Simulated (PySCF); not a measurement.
## Ionisation energy of Sg⁷³⁺ by level of theory

Sg⁷³⁺ [Ar] 3d10 4s2 4p3 (4S) → Sg⁷⁴⁺ [Ar] 3d10 4s2 4p2 (3P), as a difference of total energies. All numbers are calculated (PySCF 2.14, scalar relativity by spin-free X2C-1e, in an uncontracted even-tempered set (17 s from 14 bohr⁻², ratio 2.5; 14 p from 18 bohr⁻², ratio 2.5; 7 d from 32 bohr⁻², ratio 2.5; 4 f from 83 bohr⁻², ratio 2.7; 4 g from 120 bohr⁻², ratio 2.7)). Correlated levels: outer shells: [Ne] frozen; virtual orbitals above 40 to 60 times the deepest correlated orbital energy dropped. The calculations carry no spin-orbit coupling.

```json
{"method": "UHF", "ionisation energy (eV)": "5882.0"}
{"method": "LDA", "ionisation energy (eV)": "5882.8"}
{"method": "PBE", "ionisation energy (eV)": "5882.3"}
{"method": "PBE0", "ionisation energy (eV)": "5882.6"}
{"method": "r2SCAN", "ionisation energy (eV)": "5883.8"}
{"method": "TPSSh", "ionisation energy (eV)": "5882.6"}
{"method": "revPBE", "ionisation energy (eV)": "5882.1"}
{"method": "MP2 (outer shells)", "ionisation energy (eV)": "5883.3"}
{"method": "SCS-MP2 (outer shells)", "ionisation energy (eV)": "5882.9"}
```

Spin-orbit coupling is strong in these open shells (close to jj coupling). The scalar numbers leave it out and a first-order estimate fails, so it can dominate the gap to the real levels.

Breit and QED terms and the two-electron picture change are absent.

For comparison: 5680 ± 90 eV (theoretical estimate listed by NIST; NIST Atomic Spectra Database, ionization energies).
